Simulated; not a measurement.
Values are calculated unless marked as measured or tabulated.
Ge4+, 28 electrons, occupied as [Ne] 3s2 3p4 3d10 4f2 (not the ground configuration). Level of theory: Dirac Kohn-Sham, PBE, spin-unpolarised, spherical densities, finite nucleus; open shells fill j = l - 1/2 first; Fermi nuclear charge, rms radius 4.0742 fm (a radial shooting solver on a logarithmic mesh with Libxc functionals).

Unscreened Slater integrals over Kohn-Sham orbitals (eV). Large and small components are both included. Empty in this configuration: 4f7/2.

integral           value
F0(4f5/2,4f5/2)   8.0127
F2(4f5/2,4f5/2)   4.3293
F4(4f5/2,4f5/2)   2.8532
F0(4f5/2,3d5/2)   10.188
F2(4f5/2,3d5/2)   1.1568
F4(4f5/2,3d5/2)  0.37631
G1(4f5/2,3d5/2)  0.44030
G3(4f5/2,3d5/2)  0.25091
G5(4f5/2,3d5/2)  0.17145
F0(4f5/2,3d3/2)   10.188
F2(4f5/2,3d3/2)   1.1472
G1(4f5/2,3d3/2)  0.43388
G3(4f5/2,3d3/2)  0.24721
F0(4f5/2,3p3/2)   10.198
F2(4f5/2,3p3/2)   1.0620
G2(4f5/2,3p3/2)  0.21971
G4(4f5/2,3p3/2)  0.14170
F0(4f5/2,4f7/2)   8.0122
F2(4f5/2,4f7/2)   4.3292
F4(4f5/2,4f7/2)   2.8531
G2(4f5/2,4f7/2)   4.3287
G4(4f5/2,4f7/2)   2.8528
G6(4f5/2,4f7/2)   2.0978
F0(3d5/2,3d5/2)   37.843
F2(3d5/2,3d5/2)   18.171
F4(3d5/2,3d5/2)   11.442
F0(3d5/2,3d3/2)   37.939
F2(3d5/2,3d3/2)   18.211
G2(3d5/2,3d3/2)   18.181
G4(3d5/2,3d3/2)   11.449
F0(3d5/2,3p3/2)   38.207
F2(3d5/2,3p3/2)   18.419
G1(3d5/2,3p3/2)   22.315
G3(3d5/2,3p3/2)   13.839
F0(3d5/2,4f7/2)   10.186
F2(3d5/2,4f7/2)   1.1560
F4(3d5/2,4f7/2)  0.37591
G1(3d5/2,4f7/2)  0.44007
G3(3d5/2,4f7/2)  0.25079
G5(3d5/2,4f7/2)  0.17137
F0(3d3/2,3d3/2)   38.037
F2(3d3/2,3d3/2)   18.252
F0(3d3/2,3p3/2)   38.301
F2(3d3/2,3p3/2)   18.448
G1(3d3/2,3p3/2)   22.319
G3(3d3/2,3p3/2)   13.844
F0(3d3/2,4f7/2)   10.186
F2(3d3/2,4f7/2)   1.1465
G3(3d3/2,4f7/2)  0.24683
G5(3d3/2,4f7/2)  0.16866
F0(3p3/2,3p3/2)   38.935
F2(3p3/2,3p3/2)   19.564
F0(3p3/2,4f7/2)   10.196
F2(3p3/2,4f7/2)   1.0612
G2(3p3/2,4f7/2)  0.21952
G4(3p3/2,4f7/2)  0.14158
F0(4f7/2,4f7/2)   8.0116
F2(4f7/2,4f7/2)   4.3290
F4(4f7/2,4f7/2)   2.8531
F6(4f7/2,4f7/2)   2.0980

The calculation behind this took 0.1 s of wall time on one thread (processor not recorded).
